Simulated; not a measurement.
Start from `BC(=O)OC` and change one atom or group to get `BC(=O)CO`.

PBE0-D4/def2-TZVP geometries, multiplicity 1. Each molecule was computed in one conformer, which needn't be the lowest.

```csv
property,`BC(=O)OC`
size of the dipole moment (PBE/def2-TZVPP) / D,1.95
HOMO–LUMO gap (B3LYP/def2-TZVPP) / eV,5.79
HOMO energy (B3LYP/def2-TZVPP) / eV,-7.85
LUMO energy (ωB97M-V/def2-TZVPP) / eV,0.13
LUMO energy (PBE0/def2-TZVPP) / eV,-1.82
LUMO energy (PBE/def2-TZVPP) / eV,-2.82
```

(1) What does the change do to each property? (Estimate.)

Answers

(1) The calculation gave: 
```
                                      property  `BC(=O)CO`  shift
size of the dipole moment (PBE/def2-TZVPP) / D        4.85   2.90
         HOMO–LUMO gap (B3LYP/def2-TZVPP) / eV        5.34  -0.45
           HOMO energy (B3LYP/def2-TZVPP) / eV       -6.42   1.43
         LUMO energy (ωB97M-V/def2-TZVPP) / eV        1.02   0.89
            LUMO energy (PBE0/def2-TZVPP) / eV       -0.80   1.02
             LUMO energy (PBE/def2-TZVPP) / eV       -1.84   0.98
```

With PBE0 the HOMO rises by 1.45 eV and the LUMO rises by 1.02 eV, so the gap narrows by about 0.43 eV. PBE moves the HOMO by 1.50 eV and ωB97M-V by 1.47 eV. Dipoles are sizes alone; their direction can turn.

B3LYP here is the variant with VWN-RPA as its local correlation; programs differ in this.

Positive LUMOs are unbound, so they and the gaps depend on the basis.

Wall-clock times of runs on species here (10 atoms): PBE0-D4/def2-TZVPP single point (2 runs), 2.4 to 3.9 s each; B97M-V/def2-TZVPP single point (2 runs), 6.5 to 15 s each; PBE0-D4/def2-TZVP relaxation (2 runs), 35 to 45 s each; PBE0-D4/def2-TZVP vibrational analysis (2 runs), 2.3 to 3.2 min each. They ran on 2 threads of Arm Neoverse V1 or Intel Xeon Platinum 8488C. The hosts were shared, and the program was a development build.
